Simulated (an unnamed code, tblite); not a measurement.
Species of one formula, Mg9S9 (singlet), each relaxed with PBE-D4/def2-SVP in the unnamed code.

The xTB rows come from tblite. Correlated methods freeze 54 core orbitals; core or outer-core shells of Mg are correlated, in sets that lack core-valence functions. Single mean-field runs in def2-TZVP are fitted with def2-universal-jkfit.

Other spin states weren't relaxed.

A: Mg₉S₉ (started as a model of: 2x3x3 MgS rock-salt block)

```
atom   x (Å)   y (Å)   z (Å)
 Mg1   0.590  -3.145   1.111
 Mg2   3.216   0.628   0.858
 Mg3   0.018   0.079   1.362
 Mg4  -3.191  -0.520   1.009
 Mg5  -0.565   3.253   0.756
 Mg6   1.993  -1.458  -1.056
 Mg7  -1.409  -2.067  -0.976
 Mg8   1.380   1.939  -1.245
 Mg9  -2.022   1.329  -1.164
 S10   2.192  -1.417   1.615
 S11  -1.488  -2.077   1.702
 S12   1.529   2.257   1.411
 S13  -2.151   1.598   1.498
 S14   0.610  -3.565  -1.223
 S15   3.469   0.543  -1.498
 S16  -0.016  -0.070  -1.217
 S17  -3.507  -0.707  -1.334
 S18  -0.647   3.401  -1.609
```

B: Mg₉S₉ (started as a model of: (MgS)9 cage of four- and six-membered rings)

Cartesian coordinates in Å:
```
Mg -2.4349 -0.1824 -2.0835
Mg 0.0654 1.5132 -2.4332
Mg -0.0938 -2.1174 -1.9293
Mg -1.9781 -1.5807 1.3436
Mg -1.8189 2.0502 0.8396
Mg -0.5901 0.4591 3.1217
Mg 1.9921 1.8825 0.8378
Mg 1.8329 -1.7478 1.3417
Mg 3.0252 -0.2768 -1.0382
S -2.1231 2.1590 -1.5224
S -0.5702 -0.4807 -3.6435
S -2.3187 -2.3009 -0.9034
S -2.8949 0.4451 2.2924
S 0.1603 2.5750 2.1974
S -0.0353 -1.8846 2.8164
S 2.2562 1.9556 -1.6037
S 2.0606 -2.5042 -0.9847
S 3.4651 0.0356 1.3511
```

C: Mg9S9 (started as a model of: Mg9S9 zinc blende bond rod)

```xyz
18

Mg    2.292    1.365   -1.609
Mg    1.222   -1.996   -2.056
Mg    2.078   -0.769    0.804
Mg   -0.958    0.688   -2.883
Mg   -0.425    2.314   -0.146
Mg   -1.654   -1.546   -0.658
Mg   -0.482   -2.035    2.310
Mg   -2.662    0.650    1.483
Mg    0.588    1.326    2.756
S     3.229   -0.829   -1.493
S     0.460    2.582   -2.543
S    -0.900   -1.690   -3.111
S     1.901    1.776    0.757
S     0.488   -2.660    0.167
S     1.370   -0.872    3.272
S    -2.388    0.883   -0.924
S    -1.400    2.540    2.221
S    -2.759   -1.731    1.654
```

Problem. Estimate their order by electronic energy at ωB97X-V/def2-TZVP, counted from the lowest.

Solution. C (0.00) < B (0.19) < A (0.32), in eV.

Problem. Do the other levels pick the same lowest one?

Solution. Not GFN1-xTB, HF/STO-3G, HF/def2-SVP. Energies above each level's lowest (eV):

```tsv
level	A	B	C
GFN1-xTB	0.27	0.00	0.11
HF/STO-3G	1.17	0.00	0.40
HF/def2-SVP	0.60	0.00	0.09
PBE-D4/def2-SVP	0.12	0.49	0.00
PBE-D4/def2-TZVP	0.25	0.33	0.00
r2SCAN-D4/def2-TZVP	0.33	0.26	0.00
PBE0-D4/def2-SVP	0.06	0.53	0.00
PBE0-D4/def2-TZVP	0.23	0.34	0.00
ωB97X-V/def2-TZVP	0.32	0.19	0.00
RPA@PBE/def2-SVP	0.27	0.44	0.00
MP2/def2-SVP	0.18	0.47	0.00
```
Point groups (tolerance 0.1 Å): A C4v, B C3h, C D3h. From def2-SVP to def2-TZVP the PBE0 values move by up to 0.19 eV, so results in the small set are rough.

Cost (inputs of 18 atoms, on AMD EPYC 7R13), for example: MP2/def2-SVP single point in the unnamed code (3 runs), 2.9 to 4 s each on one NVIDIA H100 GPU, with 2 threads; PBE0-D4/def2-SVP single point in the unnamed code (3 runs), 4.4 to 4.9 s each on one NVIDIA H100 GPU, with 2 threads; PBE-D4/def2-TZVP single point in the unnamed code (3 runs), 4.4 to 6 s each on one NVIDIA H100 GPU, with 2 threads; r2SCAN-D4/def2-TZVP single point in the unnamed code (3 runs), 5.5 to 7 s each on one NVIDIA H100 GPU, with 2 threads; wB97X-V/def2-TZVP single point in the unnamed code (3 runs), 7.5 to 11 s each on one NVIDIA H100 GPU, with 2 threads. The hosts and some GPUs were shared with other jobs. The unnamed code was a development build.
